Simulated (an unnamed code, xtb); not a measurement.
**Ranking isomers of C6H6BCl**

3 gas-phase structures of C6H6BCl, from a drawn sample of its isomers (lower ones may exist). Each was relaxed with GFN2-xTB; where two conformers were screened, the lower at r2SCAN-D4/def2-SVP is listed:

A. `ClBC1=C[C@@H]2C=C[C@H]12`, a singlet
B. `ClB1C=CC=CC=C1`, a singlet
C. `Bc1cccc(Cl)c1`, a singlet

Problem. Which do you expect lowest at r2SCAN-D4/def2-SVP, and how would the others follow?

Solution. Calculated order at r2SCAN-D4/def2-SVP: B (0.000), C (1.269), A (3.115) eV.

Energies above the lowest of each column, in eV; the last columns are at B3LYP/def2-SVP geometries and were run for some of them only (a dash: not run or not comparable):

```tsv
structure	GFN2-xTB	HF/STO-3G	r2SCAN-D4/def2-SVP	B3LYP/def2-SVP	CCSD(T)/def2-SVP
B	0.261	0.000	0.000	0.000	0.000
C	0.000	0.654	1.269	1.231	1.205
A	1.623	2.416	3.115	–	–
```

CCSD(T)/def2-SVP puts B lowest of those it was run on; GFN2-xTB picks C. Flexible structures stand in one conformer each, not always the lowest. Frequencies (GFN2-xTB) were run for B, C alone.

Programs: unnamed code, xtb 6.7.1.

Wall time of the runs with 14 atoms in the input: unnamed code (12 runs), 0.2 to 32 s each. They ran on 4 threads of Arm Neoverse V1. Each time covers all that its run computed. The hosts were shared, so the times are rough. The unnamed code was a development build.
